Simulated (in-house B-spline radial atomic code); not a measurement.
Orbital energies and mean radii along the 49-electron series, configuration 1s2 2s2 2p6 3s2 3p6 3d10 4s2 4p6 4d10 4f5/2(3). The effective charge is n√(-2ε), a non-relativistic measure. Computed with a radial B-spline atomic code at the basis-set limit: Dirac-Hartree-Fock, jj configuration that fills j = l - 1/2 first, finite nuclei.

For ions that NIST doesn't list, the configuration is carried over from the isoelectronic series.

```tsv
ion	Z	energy of 4s1/2 (Eh)	mean radius of 4s1/2 (bohr)	energy of 3d3/2 (Eh)	mean radius of 3d3/2 (bohr)	effective charge of 4s1/2
Fl65+	114	-241.65	0.21312	-390.09	0.10087	87.936
Mc66+	115	?	?	?	?	?
Lv67+	116	-256.66	0.20648	-409.94	0.098548	90.626
Ts68+	117	?	?	?	?	?
Og69+	118	-272.4	0.20003	-430.32	0.096315	93.364
```

Fill in the row of Mc66+.

energy of 4s1/2 (Eh): -249.07; mean radius of 4s1/2 (bohr): 0.20977; energy of 3d3/2 (Eh): -399.95; mean radius of 3d3/2 (bohr): 0.099696; effective charge of 4s1/2: 89.276.

Fill in the row of Ts68+.

energy of 4s1/2 (Eh): -264.44; mean radius of 4s1/2 (bohr): 0.20323; energy of 3d3/2 (Eh): -420.07; mean radius of 3d3/2 (bohr): 0.097421; effective charge of 4s1/2: 91.989.

How does the screening of 4s1/2 change?

Z less the effective charge goes from 26.06 at Z = 114 to 24.64 at Z = 118.

Run times: 5 timed runs behind this took 0.43 to 0.72 s of wall time each (median 0.63 s), on one thread (processor not recorded).
